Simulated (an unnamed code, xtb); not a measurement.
PBE-D3(BJ) against CCSD(T) for [GeHO]+, multiplicity 1. Each level is taken at its own relaxed geometries (xtb for GFN1-xTB, GFN2-xTB; the unnamed code for the rest; where no basis is named, def2-TZVP; correlated levels with the program's default frozen cores; DFT functionals carry a dispersion term only where D3 is named; B3LYP without a tag has the VWN-RPA local term).

The structure compared is the lowest at CCSD(T) among those that both levels reach and that pass the checks made (modes over 15 cm⁻¹, clear bonding, no singlet with degenerate open orbitals and, where defined, T1 under 0.022 for singlets or 0.03 for open shells and <S²> within 0.1 of the pure value). Its geometry at PBE-D3(BJ):

```xyz
3

O     -0.2314    -0.0466     0.0155
Ge     1.4184     0.2864    -0.0748
H     -1.1870    -0.2399     0.0592
```
Charge +1, spin multiplicity 1.

| quantity | GFN1-xTB | GFN2-xTB | B3LYP/6-31G* | PBE-D3(BJ) | B3LYP (VWN5)-D3(BJ) | MP2 | CCSD(T) |
|---|---|---|---|---|---|---|---|
| mean O–Ge bond (Å) | 1.666 | 1.629 | 1.686 | 1.685 | 1.675 | 1.663 | [?] |
| mean O–H bond (Å) | 0.963 | 0.978 | 0.972 | 0.976 | 0.968 | 0.970 | [?] |
| highest mode (cm⁻¹) | 3549 | 3289 | 3746 | 3684 | 3778 | 3773 | [?] |
| harmonic zero-point energy (kcal/mol) | 7.27 | 7.39 | 6.90 | 7.03 | 7.25 | 7.29 | [?] |

### Question
Estimate the withheld CCSD(T) values from the levels shown.

### Answer

- mean O–Ge bond (Å), CCSD(T): 1.665
- mean O–H bond (Å), CCSD(T): 0.968
- highest mode (cm⁻¹), CCSD(T): 3806
- harmonic zero-point energy (kcal/mol), CCSD(T): 7.24

PBE-D3(BJ) − CCSD(T): mean O–Ge bond (Å) +0.021; mean O–H bond (Å) +0.008; highest mode (cm⁻¹) -122; harmonic zero-point energy (kcal/mol) -0.21.

The ab initio and DFT runs are restricted. Only some starts were tried; other isomers or loose complexes may lie lower. Modes are matched by rank, not by symmetry. 

CCSD(T) is a level with limits of its own, so these are differences from it and not errors. Atoms up to krypton are treated without relativity. Differences are taken before rounding.
Bonds are judged by distance (1.2 times the sum of covalent radii, 1.32 for bridging hydrogen, 1.5 where pieces are held stiffly; atoms across a flat four-ring of two O, N, S or halogen bridges, and doubly bridged s-block atoms, are not joined).
